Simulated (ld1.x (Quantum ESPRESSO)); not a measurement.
**Logarithmic derivatives: neodymium, PAW**

| Property | Result |
| --- | --- |
| Element | Nd (Z = 60) |
| Generator | ld1.x (Quantum ESPRESSO) 7.5 |
| Type | PAW |
| Functional | PBE |
| Relativity | fully relativistic |
| Frozen core | [Kr] 4d10 |
| Valence charge | 14 |
| Reference configuration | 4f4 5s2 5p6 5d0 6s1.5 6p0 (charge +0.5) |
| Partial waves | 5s (bound): rcut 2.40, rcutus 2.50 bohr; 6s (bound): rcut 2.40, rcutus 2.50 bohr; 5p (bound): rcut 3.00, rcutus 3.15 bohr; 6p (bound, empty): rcut 3.00, rcutus 3.15 bohr; 5d (bound, empty): rcut 2.30, rcutus 2.55 bohr; 5d channel at 3.4 Ry: rcut 2.30, rcutus 2.55 bohr; 4f (bound): rcut 1.60, rcutus 1.95 bohr; 4f channel at 0.35 Ry: rcut 1.60, rcutus 1.95 bohr |
| Local potential | all-electron potential smoothed inside 1.55 bohr (lloc = -1) |
| Core correction | a·sin(br)/r model core inside 1.20 bohr |
| Augmentation charge | PSQ, inside the norm-conserving radii |

Open shells are filled in proportion to 2j + 1 (rel_dist='average').

The phase is arctan(r·u′/u) with u = r·R(r), unwrapped; energies in Ry, scanned from -5 to 5 Ry. A pole is an energy at which the radial function vanishes at the test radius. The pseudo phase is shifted by a multiple of π to meet the all-electron one at the reference energy, and phase errors are pseudo minus all-electron; the curves can meet again beyond the range given. Levels narrower than the energy grid can be missing from the lists of poles.

```tsv
channel	radius (bohr)	reference energy (Ry)	poles, all-electron	poles, pseudo	unbroken range about the reference energy with phases within 0.05 rad	phase error 1 Ry above the reference energy (rad)
s	3.40	-0.42	-3.15, 1.40	-3.15, 1.43	-2.1 to 3.3	+0.002
p1/2	3.40	-0.24	-1.92, 2.23	-1.91, -1.28, 1.09	-0.8 to 0.0	-0.290
p3/2	3.40	-0.23	-1.67, 2.47	-1.65, -1.30, 1.11	-0.9 to 0.1	-0.429
d3/2	3.40	-0.34	0.15, 4.17	0.16, 4.18	the whole range	+0.001
d5/2	3.40	-0.32	0.19, 4.24	0.20, 4.24	the whole range	+0.001
f5/2	3.40	-0.35	-0.32, 2.40	-0.32, 2.40	below 4.3	+0.000
f7/2	3.40	-0.32	-0.29, 2.41	-0.29, 2.41	below 4.3	+0.000
```

The ghost test of this file was not conclusive.

Phases in the f5/2 channel:

| E (Ry) | all-electron | pseudo |
| --- | --- | --- |
| -5.00 | 1.443 | 1.443 |
| -4.48 | 1.436 | 1.436 |
| -3.96 | 1.428 | 1.428 |
| -3.44 | 1.419 | 1.419 |
| -2.92 | 1.407 | 1.407 |
| -2.40 | 1.392 | 1.392 |
| -1.88 | 1.371 | 1.371 |
| -1.36 | 1.342 | 1.342 |
| -0.84 | 1.289 | 1.289 |
| -0.32 | -1.586 | -1.585 |
| 0.20 | -1.991 | -1.991 |
| 0.72 | -2.486 | -2.486 |
| 1.24 | -4.069 | -4.069 |
| 1.76 | -4.542 | -4.543 |
| 2.28 | -4.689 | -4.690 |
| 2.80 | -4.781 | -4.782 |
| 3.32 | -4.883 | -4.885 |
| 3.84 | -5.101 | -5.109 |
| 4.36 | -6.442 | -6.492 |
| 4.88 | -7.529 | -7.535 |

The run behind this needed 9.3 s (wall time) on one thread (processor not recorded).
